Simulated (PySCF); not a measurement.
This PySCF input asks for the NMR shieldings of `C(C=C)[C@@H]1[Se][C@@H](F)[Si@H]1F`, C$_{5}$H$_{8}$F$_{2}$SeSi; the geometry comes from GFN2-xTB.

```python
import basis_set_exchange as bse
import numpy as np
from pyscf import gto, dft
from pyscf.prop import nmr

atoms = """
C     3.224580    0.077860    0.456901
C     2.108060   -0.311060   -0.126432
C     0.930904    0.568977   -0.405455
C    -0.309352    0.038783    0.298901
Se   -0.875210   -1.803175   -0.324299
C    -2.703121   -1.023403   -0.220863
F    -3.360539   -1.462618    0.896560
Si   -2.024621    0.774230   -0.100432
F    -2.671444    1.624675    1.099204
H     4.036306   -0.603429    0.644359
H     3.377775    1.099104    0.766491
H     1.969510   -1.345656   -0.425422
H     1.128464    1.587461   -0.062283
H     0.749775    0.596427   -1.483793
H    -0.113993   -0.039226    1.372369
H    -3.307450   -1.319322   -1.080510
H    -2.166642    1.552403   -1.315206
"""
names = dict.fromkeys(["C", "Se", "F", "Si", "H"], "pcSseg-1")
basis = {el: gto.basis.parse(bse.get_basis(n, elements=[el], fmt="nwchem")) for el, n in names.items()}
mol = gto.M(atom=atoms, basis=basis, charge=0, verbose=0)
mf = dft.RKS(mol, xc="PBE0")
mf.grids.level = 2
mf.grids.alignment = dft.numint.BLKSIZE   # the property module wants whole blocks of grid points
mf.conv_tol = 1e-9
mf.kernel()

calc = nmr.RKS(mf)   # GIAO
C = mf.mo_coeff
Co = C[:, mf.mo_occ > 0]
resp = mf.gen_response(singlet=True, hermi=2)
def vind(x):   # induced exchange potential for any number of trial vectors
    d = np.einsum("pi,xij,qj->xpq", C, 2 * x.reshape(-1, C.shape[1], Co.shape[1]), Co, optimize=True)
    return np.einsum("xpq,pi,qj->xij", resp(d - d.transpose(0, 2, 1)), C, Co, optimize=True).ravel()
mo1, _ = nmr.rhf.solve_mo1(calc, with_cphf=vind)
sigma = calc.kernel(mo1)
for i, s in enumerate(sigma):   # ppm
    print("%2d %-2s %9.2f" % (i, mol.atom_pure_symbol(i), np.trace(s) / 3))
```

Problem. What does it print?

Solution. 
```
 0 C      65.99
 1 C      39.08
 2 C     143.78
 3 C     130.92
 4 Se   1387.74
 5 C      77.37
 6 F     389.03
 7 Si    348.31
 8 F     333.38
 9 H      26.43
10 H      26.29
11 H      25.92
12 H      29.21
13 H      29.14
14 H      27.23
15 H      24.88
16 H      26.49
```

These numbers come from an equivalent density-fitted implementation of the same equations, which agrees with the script to about 0.01 ppm for H and up to a few tenths of a ppm for heavy atoms, so last digits may differ.

Relativistic effects, spin–orbit coupling among them, are left out; they matter for Se and for the light atoms bonded to it.

Size and cost of the density-fitted run: 224 basis functions, 90 s wall time on 1 thread of an Arm Neoverse N1, shared host; peak memory 0.94 GiB.
